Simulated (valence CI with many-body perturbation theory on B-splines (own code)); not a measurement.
## Ladder of approximations for Ac XLVIII

Calculated by valence CI with perturbative core correlation (CI+MBPT): six valence electrons over a frozen Dirac-Fock core [Kr], radial functions for each j: 7 s, 7 p, 8 d, 6 f, 4 g, 1 h, with the one-electron correlation potential Σ1 (screened to all orders), the two-electron term Σ2, the three-electron term Σ3, Breit, model QED; selected single and double excitations, second order for the rest, scaled by the run's own slope (own B-spline code, finite nucleus).

No measured spectrum was set against this ion. As an estimate, large intervals hold to a few tenths of a per cent, small ones and those within an open d or f shell to about a per cent. Among the levels kept, up to 700 cm⁻¹ of a level comes from second order outside the variational space, and about a tenth of that is noise between levels of different J, which matters for small intervals. The list stops below the first excitations out of the core. Only levels of the ground parity were solved; by the run's estimate the other parity begins above the list, which can be wrong where configurations are misplaced.

Each rung adds one term. CI alone is the Dirac-Coulomb CI over the frozen core; QED comes last and gives the full result, which names the levels. Energies are above (4d3/2^4 4d5/2^2) J=4 on the same rung, in cm⁻¹.

Levels are named by their leading jj configuration (3d3/2^4 stands for four electrons in 3d with j = 3/2), which in mixed levels can hold well under half, so a name can repeat and another be missing. Letters in brackets count levels of one name in rising energy.

```tsv
Level	CI alone	Σ1	Σ2	Σ3	Breit	QED	Full
(4d3/2^4 4d5/2^2) J=2	30196	+4	+101	-1329	+1040	+3	30016
(4d3/2^4 4d5/2^2) J=0	103896	+29	+2813	-2493	+1919	+29	106194
(4d3/2^3 4d5/2^3) J=3 [a]	351317	+1275	+2992	+252	-5865	+945	350915
(4d3/2^3 4d5/2^3) J=4 [a]	358160	+1265	+1841	+14	-6405	+929	355804
(4d3/2^3 4d5/2^3) J=1 [a]	369858	+1271	+4023	-581	-5112	+946	370405
(4d3/2^3 4d5/2^3) J=5	396951	+1285	-401	-953	-7858	+933	389957
(4d3/2^3 4d5/2^3) J=6	401937	+1298	-1318	-1072	-9018	+935	392762
(4d3/2^3 4d5/2^3) J=2 [a]	420528	+1276	+1415	-2719	-5941	+933	415493
(4d3/2^3 4d5/2^3) J=3 [b]	428036	+1289	+748	-1826	-6583	+939	422603
(4d3/2^3 4d5/2^3) J=0	460482	+1274	-683	-2861	-5840	+924	453296
(4d3/2^3 4d5/2^3) J=1 [b]	480654	+1298	+441	-3118	-4868	+947	475354
(4d3/2^3 4d5/2^3) J=4 [b]	486847	+1315	+208	-3263	-6847	+947	479206
(4d3/2^3 4d5/2^3) J=2 [b]	486491	+1319	+1005	-3023	-5812	+959	480940
(4d3/2^3 4d5/2^3) J=3 [c]	491694	+1293	-407	-3471	-5902	+935	484142
(4d3/2^2 4d5/2^4) J=2 [a]	727221	+2526	+6740	-1110	-11702	+1876	725550
(4d3/2^2 4d5/2^4) J=0 [a]	736704	+2514	+7605	-728	-11130	+1864	736829
(4d3/2^2 4d5/2^4) J=4 [a]	757995	+2540	+4567	-1713	-13233	+1870	752026
(4d3/2^2 4d5/2^4) J=3 [a]	766623	+2527	+4209	-1731	-12404	+1862	761087
(4d3/2^2 4d5/2^4) J=5	779940	+2563	+2653	-1715	-14410	+1876	770907
```

The middle columns are the shifts that each term adds.

Question: How does the ionisation energy move along the ladder, and which term matters most?

Answer: CI alone 2567.5, + Σ1 2570.3, + Σ2 2574.7, + Σ3 2574.7, + Breit 2573.5, + QED 2573.5 eV. The largest step is Σ2, 4.4 eV. NIST lists 2572 ± 4 eV (theoretical).

The run behind this took 20 min (wall time) on one thread of Intel Xeon at 2.3 GHz. The host was shared with other jobs, which can slow a run.
